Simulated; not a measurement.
All-electron atom: Cn I in [Hg] 5f14 6p5.75 6d10 7s2 7p0.25 (fractional occupations, a model configuration).

Method: scalar-relativistic Kohn-Sham, PBEsol, spin-polarised, spherical densities, finite nucleus; open shells are filled with parallel spins first (spin-orbit coupling, left out, can overturn this in heavy ions); Fermi nuclear charge, rms radius 6.07 fm (estimated from 0.836 A^(1/3) + 0.57 fm); computed with a radial shooting solver on a logarithmic mesh with Libxc functionals.

Energy parts (eV):
part                       energy
total                 -1276163.08
kinetic                1688350.50
electron-nucleus      -3400970.19
Hartree                 454752.65
exchange-correlation    -18296.05

Orbitals (lengths in bohr, moments of r in powers of bohr):
orbital,occ.,eigenvalue (eV),<r^2>,<r>,<1/r>
1s up,1,-192089.1,0.0001407,0.009812,187.0
1s down,1,-192089.0,0.0001407,0.009812,187.0
2s up,1,-39098.89,0.002045,0.04120,44.16
2s down,1,-39098.88,0.002045,0.04120,44.16
2p up,3,-29386.12,0.002131,0.04156,31.37
2p down,3,-29386.10,0.002131,0.04156,31.37
3s up,1,-10472.87,0.01332,0.1076,15.73
3s down,1,-10472.86,0.01332,0.1076,15.73
3p up,3,-7881.810,0.01601,0.1173,12.28
3p down,3,-7881.796,0.01601,0.1173,12.28
3d up,5,-6306.176,0.01369,0.1083,11.04
3d down,5,-6306.162,0.01369,0.1083,11.04
4s up,1,-2985.446,0.05951,0.2295,6.874
4s down,1,-2985.425,0.05951,0.2295,6.874
4p up,3,-2147.092,0.07546,0.2578,5.580
4p down,3,-2147.071,0.07546,0.2578,5.580
4d up,5,-1547.813,0.08143,0.2663,4.989
4d down,5,-1547.790,0.08143,0.2663,4.989
4f up,7,-991.2051,0.07362,0.2528,4.628
4f down,7,-991.1841,0.07362,0.2528,4.629
5s up,1,-770.6938,0.2295,0.4530,3.257
5s down,1,-770.6529,0.2295,0.4530,3.257
5p up,3,-491.5632,0.3087,0.5246,2.659
5p down,3,-491.5251,0.3087,0.5246,2.659
5d up,5,-273.5793,0.3969,0.5921,2.269
5d down,5,-273.5302,0.3968,0.5920,2.269
6s up,1,-137.5526,0.9559,0.9265,1.478
6s down,1,-137.3786,0.9557,0.9263,1.479
5f up,7,-74.3828,0.5848,0.7092,1.829
5f down,7,-74.2965,0.5844,0.7089,1.830
6p up,3,-62.8513,1.517,1.164,1.132
6p down,2.75,-62.6591,1.518,1.164,1.132
7s up,1,-10.1625,6.664,2.423,0.5260
7s down,1,-10.0565,6.630,2.417,0.5270
6d up,5,-9.3564,3.489,1.726,0.7542
6d down,5,-9.2200,3.489,1.727,0.7536
7p up,0.25,-1.2838,26.75,4.688,0.2753

The highest occupied level is 7p up at -1.284 eV. The electron density at the nucleus is 4.048e+07 e/bohr^3 (large components only).

The calculation behind this needed 0.43 s of wall time on one thread (processor not recorded).
